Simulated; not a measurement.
Results of a calculation; reference values are marked as such.
Species: Sg II. Configuration: [Rn] 5f14 6d3 7s2.

Code: a radial shooting solver on a logarithmic mesh with Libxc functionals. Model: Dirac Kohn-Sham, LDA (Slater exchange, Perdew-Wang correlation), spin-unpolarised, spherical densities, point nucleus; open shells fill j = l - 1/2 first.

Energy parts (hartree):
| part | energy |
|---|---|
| total | -40808.1376 |
| kinetic | 55796.6727 |
| electron-nucleus | -110775.5723 |
| Hartree | 14780.7764 |
| exchange-correlation | -610.0144 |

Orbitals (lengths in bohr, moments of r in powers of bohr):
orbital,occ.,eigenvalue (hartree),<r^4>,small-component weight
1s1/2,2,-6094.088,8.697e-08,1.81e-01
2s1/2,2,-1206.181,0.00001087,4.39e-02
2p1/2,2,-1167.072,5.915e-06,4.40e-02
2p3/2,4,-873.5252,0.00001510,3.45e-02
3s1/2,2,-317.8977,0.0003893,1.53e-02
3p1/2,2,-300.3827,0.0003215,1.53e-02
3p3/2,4,-230.2770,0.0006328,1.24e-02
3d3/2,4,-204.6509,0.0003856,1.24e-02
3d5/2,6,-191.9129,0.0004609,1.17e-02
4s1/2,2,-87.85965,0.007438,5.86e-03
4p1/2,2,-79.71448,0.007323,5.75e-03
4p3/2,4,-60.18293,0.01322,4.65e-03
4d3/2,4,-47.94698,0.01282,4.43e-03
4d5/2,6,-44.63148,0.01487,4.20e-03
4f5/2,6,-28.50636,0.01287,3.85e-03
4f7/2,8,-27.55470,0.01379,3.75e-03
5s1/2,2,-21.55795,0.1137,2.14e-03
5p1/2,2,-18.09095,0.1283,2.02e-03
5p3/2,4,-12.73426,0.2348,1.59e-03
5d3/2,4,-7.82143,0.3355,1.35e-03
5d5/2,6,-7.04710,0.3966,1.26e-03
6s1/2,2,-3.64626,2.424,5.59e-04
6p1/2,2,-2.53239,3.606,4.65e-04
6p3/2,4,-1.60215,8.213,3.11e-04
5f5/2,6,-1.45936,1.390,8.01e-04
5f7/2,8,-1.32319,1.585,7.64e-04
7s1/2,2,-0.52399,114.3,7.99e-05
6d3/2,3,-0.46501,46.03,1.42e-04
6d5/2,0,-0.40731,62.07,1.22e-04

The highest occupied level is 6d3/2 at -12.654 eV. Summed over all electrons, <r^2> = 71.45 bohr^2, which gives a Langevin (diamagnetic) susceptibility term of -56.6 x 10^-6 cm^3/mol. For comparison, the ionisation energy in NIST's Atomic Spectra Database is 17.1 eV (semi-empirical). In exact Kohn-Sham theory the highest level is minus the ionisation energy, but local and semilocal functionals leave it too shallow, through self-interaction and a potential that decays too fast; potentials with the right tail come closer. The density falls to 0.001 e/bohr^3 at r = 4.42 bohr.

Beside tabulated values, note that spin-unpolarised runs miss the spin-polarisation part of the exchange energy of open shells.

Timing: the run behind this took 0.32 s of wall time on one thread (processor not recorded).
